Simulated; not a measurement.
# Molecular dynamics of F$_{3}$GeH$_{3}$O

Input:

```yaml
crystal:
  periodic: [false, false, false]
  atoms:
    - { symbol: Ge, position_ang: [0.121624, -0.107276, 0.020106] }
    - { symbol: O, position_ang: [-0.013808, -0.129872, 1.948793] }
    - { symbol: H, position_ang: [-0.899434, -0.104419, 2.333564] }
    - { symbol: F, position_ang: [1.677966, 0.244995, -0.625893] }
    - { symbol: H, position_ang: [-0.638869, 1.208998, -0.183197] }
    - { symbol: F, position_ang: [-0.869238, -1.232135, -0.836443] }
    - { symbol: F, position_ang: [0.981479, -1.720727, 0.843482] }
    - { symbol: H, position_ang: [0.514479, -1.160265, 1.765789] }
basis:
  gaussian: { orbitals: def2-SVP }
hamiltonian:
  xc: pbe0
  dispersion: d4
md:
  timestep: 0.5
  n_steps: 200
  ensemble: nve
  temperature: 100.0
  initial_velocities: maxwell_boltzmann
  seed: 4665
```

Launched with:

```bash
$ dft run input.yaml --threads 2 --pin off --max-ram 3072MiB --backend cpu --events-out ev --progress --plain --runs-dir out
```

It starts at the highest image of a converged band, a first-order saddle point between two minima.

Output, in part (step lines, the closing report, with atoms numbered from 0):

```
md step     0: t =     0.00 fs  T =   100.0 K  F+E_penalty+E_count = -66734.70093133 eV  E_kin = 0.077556 eV  conserved = -66734.62337533 eV  (26 SCF iters)
md step     1: t =     0.50 fs  T =    99.2 K  F+E_penalty+E_count = -66734.70031890 eV  E_kin = 0.076959 eV  conserved = -66734.62336005 eV  (31 SCF iters)
md step     2: t =     1.00 fs  T =    97.1 K  F+E_penalty+E_count = -66734.69862260 eV  E_kin = 0.075301 eV  conserved = -66734.62332129 eV  (30 SCF iters)
md step     3: t =     1.50 fs  T =    94.3 K  F+E_penalty+E_count = -66734.69644629 eV  E_kin = 0.073169 eV  conserved = -66734.62327733 eV  (30 SCF iters)
md step     4: t =     2.00 fs  T =    91.8 K  F+E_penalty+E_count = -66734.69447647 eV  E_kin = 0.071230 eV  conserved = -66734.62324628 eV  (30 SCF iters)
md step     5: t =     2.50 fs  T =    90.2 K  F+E_penalty+E_count = -66734.69319076 eV  E_kin = 0.069950 eV  conserved = -66734.62324083 eV  (30 SCF iters)
md step     6: t =     3.00 fs  T =    89.5 K  F+E_penalty+E_count = -66734.69267161 eV  E_kin = 0.069411 eV  conserved = -66734.62326082 eV  (31 SCF iters)
md step     7: t =     3.50 fs  T =    89.4 K  F+E_penalty+E_count = -66734.69260293 eV  E_kin = 0.069308 eV  conserved = -66734.62329525 eV  (31 SCF iters)
[... lines left out ...]
Total energy: -66734.94104655 eV, -2452.4638488930 hartree
Atom 0 at    -0.068622     0.209127    -0.060303 Å, force     0.030487    -0.958398     0.429555 eV/Å
Atom 1 at    -0.145083    -0.088581     1.670898 Å, force    -0.291590    -0.102863    -0.227618 eV/Å
Atom 2 at     0.543283     0.348843     2.168722 Å, force     0.353601     0.227140     0.312148 eV/Å
Atom 3 at     1.593831     0.054143    -0.429517 Å, force     0.374811     0.601465    -0.274550 eV/Å
Atom 4 at    -0.823148     1.405875    -0.608891 Å, force     0.111314     0.016814    -0.099724 eV/Å
Atom 5 at    -0.639397    -1.310224    -0.619011 Å, force    -0.418158     0.119214    -0.257999 eV/Å
Atom 6 at     1.586677    -2.680212     1.029327 Å, force    -0.083040     0.154787     0.052889 eV/Å
Atom 7 at     0.894774    -2.110812     1.258784 Å, force    -0.077425    -0.058160     0.065299 eV/Å
Dipole moment:    -0.357369     1.021326     0.154519 e Å
```

The steps, from the saved trajectory:

```tsv
time (fs)	T (K)	potential energy less start (eV)	conserved less start (meV/atom)
0	100	0.000	0.00
3	89	0.008	0.01
6	82	0.014	0.02
9	93	0.005	0.01
12	109	-0.007	0.01
15	135	-0.027	0.02
18	179	-0.062	0.01
21	233	-0.103	0.01
24	292	-0.149	0.01
27	351	-0.194	0.01
30	409	-0.239	0.00
33	460	-0.279	0.00
36	493	-0.304	0.02
39	526	-0.331	0.00
42	550	-0.349	-0.01
45	557	-0.354	0.01
48	572	-0.366	0.02
51	591	-0.381	-0.01
54	600	-0.388	0.00
57	601	-0.388	0.02
60	601	-0.389	0.01
63	595	-0.384	0.00
66	581	-0.373	0.01
69	570	-0.365	0.02
72	565	-0.361	0.00
75	561	-0.358	0.00
78	548	-0.347	0.01
81	529	-0.333	0.01
84	506	-0.315	0.00
87	470	-0.287	0.01
90	439	-0.263	0.01
93	421	-0.249	0.01
96	410	-0.240	0.01
99	409	-0.239	0.00
```

All steps were run. The conserved energy stayed within 0.022 meV per atom of its start (net change 0.0036 meV per atom), so the integration is sound. The kinetic energy rose, since the run started high on the potential surface and went downhill. It ends in pieces (F2GeH2O + FH), so much of that is their flight and rotation, not heat. A run of 0.1 ps of so small a system gives no equilibrium averages. The orbitals stay closed-shell, which can raise the energy where a bond breaks towards radicals; this wasn't checked here.

Between its relaxed ends the band would form Ge1–F7, O2–H8 and break Ge1–O2, F7–H8. These pairs go: Ge1–F7 2.01 → 3.50 Å, O2–H8 1.17 → 2.31 Å, Ge1–O2 1.93 → 1.76 Å, F7–H8 1.18 → 0.92 Å. In the last frame they stand as before the step (other bonds may differ from the relaxed reactants and products). It ends as F2GeH2O + FH. Pairs count as bonded within 1.25 times the sum of covalent radii (0.12 Å more for H–H).

Last frame:

```xyz
8
Properties=species:S:1:pos:R:3
Ge -0.069 0.209 -0.060
O -0.145 -0.089 1.671
H 0.543 0.349 2.169
F 1.594 0.054 -0.429
H -0.823 1.406 -0.609
F -0.639 -1.310 -0.619
F 1.587 -2.680 1.029
H 0.895 -2.111 1.259
```

Run time: 9.1 min on 2 threads of Arm Neoverse V1, with other jobs on the host, peak memory 0.24 GiB.
